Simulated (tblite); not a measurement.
Record of a relaxation.

Compound: C5H9BrCl (doublet state).
Numbering: `[CH3:1][CH2:2][C@:3]([CH3:4])([Cl:5])[CH:6][Br:7]` (hydrogens: H8, H9, H10 on C1; H11, H12 on C2; H13, H14, H15 on C4; H16 on C6)

Computed with GFN2-xTB (tblite), gas phase: L-BFGS steps from a force-field or distance-geometry start until the largest atomic force falls under 0.01 eV/Å. 9 of its 90 geometries are shown.

Step 0: E = -648.4271 eV, largest atomic force 2.279 eV/Å
```
atom  x, y, z in Å  |  force x, y, z in eV/Å
C1      1.677   -0.526   -0.406   -0.019  -0.859  -0.384
C2      0.890    0.011    0.768    0.997   0.796   1.888
C3     -0.577    0.100    0.514   -0.838  -0.428  -1.289
C4     -0.758    1.054   -0.670    0.649   1.420   0.815
Cl5    -1.443    0.839    1.895   -0.109   0.001   0.635
C6     -1.219   -1.246    0.266   -1.907   1.161   0.052
Br7    -2.243   -1.175   -1.383   -0.139  -2.206   0.484
H8      2.485   -1.162   -0.005   -0.163   0.463  -0.563
H9      1.041   -1.155   -1.072    0.519   0.336   0.528
H10     2.045    0.325   -0.986    0.334  -0.554   0.035
H11     1.088   -0.544    1.721   -0.166   0.172  -0.784
H12     1.240    1.056    0.954   -0.132  -0.619   0.133
H13    -1.724    0.955   -1.159    0.654   0.676   0.085
H14    -0.704    2.067   -0.240    0.062  -0.086  -0.304
H15     0.122    0.939   -1.304   -0.737   0.039  -0.434
H16    -1.927   -1.528    1.094    0.996  -0.312  -0.894
```

Step 11: E = -649.4313 eV, largest atomic force 0.394 eV/Å
```
atom  x, y, z in Å  |  force x, y, z in eV/Å
C1      1.689   -0.560   -0.378   -0.145   0.048   0.118
C2      0.859    0.000    0.785   -0.102   0.020   0.005
C3     -0.645    0.171    0.426    0.222   0.081   0.173
C4     -0.783    1.209   -0.685    0.143  -0.089   0.058
Cl5    -1.381    0.876    1.984   -0.064   0.056  -0.100
C6     -1.361   -1.098    0.237    0.062   0.114   0.062
Br7    -2.220   -1.552   -1.338   -0.020   0.005  -0.123
H8      2.521   -1.157   -0.008   -0.061   0.096   0.011
H9      1.059   -1.200   -0.989    0.090  -0.072  -0.096
H10     2.095    0.241   -0.996   -0.067  -0.136   0.037
H11     0.961   -0.636    1.665   -0.155  -0.150  -0.066
H12     1.227    0.984    1.075    0.068   0.056  -0.023
H13    -1.762    1.174   -1.167    0.198   0.087   0.144
H14    -0.591    2.204   -0.293   -0.239   0.020   0.144
H15     0.006    1.044   -1.412   -0.188  -0.211  -0.275
H16    -1.681   -1.691    1.082    0.258   0.075  -0.068
```

Step 22: E = -649.5412 eV, largest atomic force 0.182 eV/Å
```
atom  x, y, z in Å  |  force x, y, z in eV/Å
C1      1.660   -0.588   -0.350    0.037  -0.050  -0.044
C2      0.826   -0.025    0.798    0.099   0.037   0.138
C3     -0.632    0.232    0.404   -0.139   0.019   0.116
C4     -0.801    1.253   -0.697    0.047   0.025  -0.021
Cl5    -1.426    0.983    1.937    0.051  -0.058  -0.066
C6     -1.328   -1.034    0.221   -0.002  -0.086   0.017
Br7    -2.161   -1.561   -1.343   -0.051   0.060   0.011
H8      2.515   -1.122    0.054    0.056   0.016  -0.010
H9      1.089   -1.284   -0.960   -0.047  -0.037   0.047
H10     2.033    0.202   -0.995   -0.015   0.047  -0.031
H11     0.829   -0.733    1.627   -0.011  -0.021   0.035
H12     1.278    0.900    1.155   -0.027   0.087   0.023
H13    -1.826    1.261   -1.062    0.004   0.089   0.063
H14    -0.547    2.238   -0.311   -0.004  -0.012  -0.118
H15    -0.141    1.016   -1.526    0.016  -0.021  -0.083
H16    -1.376   -1.729    1.039   -0.014  -0.095  -0.075
```

Step 33: E = -649.5923 eV, largest atomic force 0.185 eV/Å
```
atom  x, y, z in Å  |  force x, y, z in eV/Å
C1      1.653   -0.578   -0.303    0.065  -0.021  -0.104
C2      0.836   -0.009    0.851   -0.052  -0.007  -0.058
C3     -0.615    0.224    0.407   -0.124   0.004   0.034
C4     -0.786    1.240   -0.712   -0.018  -0.082   0.060
Cl5    -1.456    0.982    1.917   -0.004  -0.093  -0.080
C6     -1.271   -1.057    0.169   -0.069   0.067  -0.127
Br7    -2.271   -1.417   -1.355    0.002  -0.004   0.163
H8      2.570   -1.036    0.049    0.090   0.003   0.140
H9      1.080   -1.337   -0.826   -0.029  -0.123  -0.038
H10     1.921    0.192   -1.015    0.018   0.129  -0.079
H11     0.833   -0.720    1.677   -0.024   0.003   0.060
H12     1.268    0.924    1.209    0.012   0.059  -0.011
H13    -1.844    1.345   -0.950    0.050   0.078   0.046
H14    -0.399    2.216   -0.417    0.032  -0.179  -0.034
H15    -0.275    0.893   -1.609    0.023   0.064   0.071
H16    -1.254   -1.852    0.897    0.027   0.102  -0.043
```

Step 44: E = -649.6373 eV, largest atomic force 0.144 eV/Å
```
atom  x, y, z in Å  |  force x, y, z in eV/Å
C1      1.672   -0.571   -0.273    0.003   0.015  -0.004
C2      0.808    0.001    0.848    0.054  -0.037  -0.028
C3     -0.636    0.200    0.378    0.120  -0.002   0.073
C4     -0.764    1.241   -0.716   -0.044  -0.081   0.044
Cl5    -1.531    0.888    1.899   -0.024   0.043  -0.036
C6     -1.264   -1.078    0.100    0.047   0.087  -0.105
Br7    -2.478   -1.351   -1.269   -0.043   0.028   0.039
H8      2.639   -0.877    0.119   -0.015   0.026  -0.012
H9      1.187   -1.438   -0.717    0.044  -0.026   0.014
H10     1.835    0.167   -1.055    0.024  -0.018   0.024
H11     0.812   -0.681    1.700   -0.009  -0.018  -0.001
H12     1.217    0.955    1.183   -0.037   0.001   0.001
H13    -1.802    1.537   -0.834   -0.023   0.012  -0.064
H14    -0.174    2.123   -0.479   -0.028  -0.042   0.015
H15    -0.409    0.808   -1.650   -0.027   0.092  -0.024
H16    -1.118   -1.912    0.758   -0.042  -0.080   0.066
```

Step 56: E = -649.6512 eV, largest atomic force 0.056 eV/Å
```
atom  x, y, z in Å  |  force x, y, z in eV/Å
C1      1.708   -0.570   -0.263   -0.012  -0.013  -0.002
C2      0.814   -0.008    0.840   -0.004  -0.011   0.031
C3     -0.624    0.176    0.352   -0.009   0.031  -0.001
C4     -0.765    1.234   -0.724    0.001   0.038   0.005
Cl5    -1.552    0.877    1.859    0.016  -0.017   0.024
C6     -1.252   -1.098    0.066    0.014   0.025   0.032
Br7    -2.595   -1.298   -1.193   -0.025   0.011   0.003
H8      2.686   -0.819    0.140   -0.010   0.023   0.001
H9      1.265   -1.471   -0.680    0.027  -0.021  -0.011
H10     1.839    0.153   -1.063    0.013   0.002  -0.003
H11     0.813   -0.688    1.692   -0.006  -0.053   0.015
H12     1.204    0.951    1.185   -0.020   0.016  -0.024
H13    -1.800    1.549   -0.824   -0.030  -0.044  -0.016
H14    -0.170    2.105   -0.463    0.005   0.006  -0.037
H15    -0.431    0.843   -1.683    0.032  -0.010   0.012
H16    -1.147   -1.926    0.747    0.010   0.017  -0.032
```

Step 67: E = -649.6565 eV, largest atomic force 0.034 eV/Å
```
atom  x, y, z in Å  |  force x, y, z in eV/Å
C1      1.726   -0.572   -0.256   -0.004   0.027   0.003
C2      0.812   -0.021    0.835   -0.014  -0.004   0.008
C3     -0.623    0.179    0.344    0.019  -0.010  -0.005
C4     -0.769    1.236   -0.733    0.007  -0.023   0.004
Cl5    -1.537    0.871    1.870   -0.001   0.015  -0.016
C6     -1.264   -1.086    0.054   -0.005   0.009   0.019
Br7    -2.671   -1.249   -1.140   -0.003  -0.005   0.007
H8      2.709   -0.774    0.160    0.012  -0.006   0.008
H9      1.327   -1.498   -0.663   -0.015   0.003   0.004
H10     1.841    0.143   -1.065   -0.002   0.010  -0.032
H11     0.801   -0.712    1.679   -0.013  -0.023   0.017
H12     1.197    0.934    1.194    0.007   0.009  -0.021
H13    -1.812    1.518   -0.849    0.005  -0.001  -0.019
H14    -0.197    2.122   -0.476    0.006   0.015   0.027
H15    -0.408    0.844   -1.683   -0.003  -0.002   0.013
H16    -1.139   -1.925    0.717    0.005  -0.014  -0.018
```

Step 78: E = -649.6578 eV, largest atomic force 0.016 eV/Å
```
atom  x, y, z in Å  |  force x, y, z in eV/Å
C1      1.725   -0.569   -0.258    0.002  -0.003  -0.006
C2      0.810   -0.024    0.835    0.014  -0.005   0.007
C3     -0.625    0.177    0.346    0.007  -0.011  -0.004
C4     -0.764    1.232   -0.732    0.004   0.006   0.001
Cl5    -1.534    0.889    1.866   -0.009  -0.005   0.003
C6     -1.272   -1.085    0.060    0.000  -0.007  -0.007
Br7    -2.691   -1.243   -1.121    0.000  -0.002   0.011
H8      2.710   -0.765    0.158   -0.007  -0.009   0.000
H9      1.329   -1.497   -0.663    0.000   0.002  -0.003
H10     1.838    0.145   -1.069   -0.012   0.003  -0.004
H11     0.798   -0.719    1.676    0.003   0.005   0.011
H12     1.196    0.932    1.192   -0.007  -0.002   0.009
H13    -1.808    1.501   -0.870   -0.002   0.005  -0.014
H14    -0.209    2.125   -0.458    0.001   0.011   0.000
H15    -0.379    0.847   -1.674    0.001   0.001  -0.007
H16    -1.129   -1.938    0.701    0.007   0.010   0.001
```

Step 89: E = -649.6583 eV, largest atomic force 0.009 eV/Å
```
atom  x, y, z in Å  |  force x, y, z in eV/Å
C1      1.722   -0.569   -0.258    0.002  -0.005  -0.006
C2      0.809   -0.025    0.838    0.004   0.003   0.001
C3     -0.624    0.177    0.345   -0.004  -0.002  -0.003
C4     -0.759    1.233   -0.734    0.000   0.008   0.005
Cl5    -1.541    0.888    1.861   -0.004  -0.001   0.002
C6     -1.268   -1.086    0.058    0.000  -0.005   0.002
Br7    -2.704   -1.243   -1.102   -0.003  -0.001   0.001
H8      2.708   -0.768    0.152   -0.007  -0.002   0.002
H9      1.322   -1.495   -0.664    0.001   0.000   0.002
H10     1.828    0.147   -1.068    0.008   0.002  -0.004
H11     0.798   -0.720    1.679   -0.002   0.002  -0.001
H12     1.195    0.930    1.197    0.003   0.003   0.003
H13    -1.803    1.495   -0.886   -0.004  -0.002   0.002
H14    -0.215    2.130   -0.452    0.002  -0.002  -0.003
H15    -0.361    0.852   -1.673    0.004  -0.001  -0.001
H16    -1.115   -1.939    0.696    0.001   0.002  -0.002
```

Q: Summarise the path.

A: The energy falls by 118.79 kJ/mol from step 0 to step 89; nine tenths of that is first reached at step 21. It falls at every step. The largest force goes from 2.279 to 0.009 eV/Å. Among the bonds C3–Cl5 changes most, from 1.790 to 1.909 Å; the atoms move by 0.460 Å rms after alignment.

What follows is the cost of the whole relaxation. Time: 0.71 s. Hardware: Arm Neoverse V1, one thread, on a shared host.
